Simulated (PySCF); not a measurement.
Ga(OH)3(NH3) (GaH6NO3), SMILES N.[OH][Ga]([OH])[OH] (of its parts, which are bonded in the computed structure), neutral, multiplicity 1. Atoms are numbered in the order given.

```xyz
11

Ga     0.0000     0.0000     0.1930
O      1.5897     0.8357     0.4596
H      2.1882     0.3177     1.0116
O     -0.0711    -1.7946     0.4596
H     -0.8190    -2.0539     1.0116
O     -1.5186     0.9589     0.4596
H     -1.3692     1.7362     1.0116
N      0.0000     0.0000    -1.9019
H     -0.8016     0.5325    -2.2449
H     -0.0604    -0.9605    -2.2449
H      0.8620     0.4280    -2.2449
```
Charge 0, spin multiplicity 1.

Coordinates come from a B3LYP-D3(BJ)/def2-SVP optimisation. The structure was generated by enumeration; whether it is a known compound was not checked. One conformer was computed; it need not be the lowest.

Two levels are set side by side: PBE/pcSseg-1 (PySCF) and KT2/pcSseg-1 (PySCF). GIAO shifts against H2O (¹⁷O), NH3 (¹⁵N), TMS (¹H) at the same level; non-relativistic, no solvent, atoms listed together averaged. Differences are taken from unrounded values.

```
quantity                      KT2   PBE  PBE minus KT2
---------------------------  ----  ----  -------------
δ(¹⁷O) of O2, O4, O6 (ppm)   28.3  29.4            1.1
δ(¹H) of H3, H5, H7 (ppm)    0.57  0.59           0.02
δ(¹⁵N) of N8 (ppm)           41.5  45.1            3.6
δ(¹H) of H9, H10, H11 (ppm)  2.21  2.16          -0.05
```

Rough cost on one machine, each run with all the roots and properties that it gave: KT2 against PBE within a factor of 2.
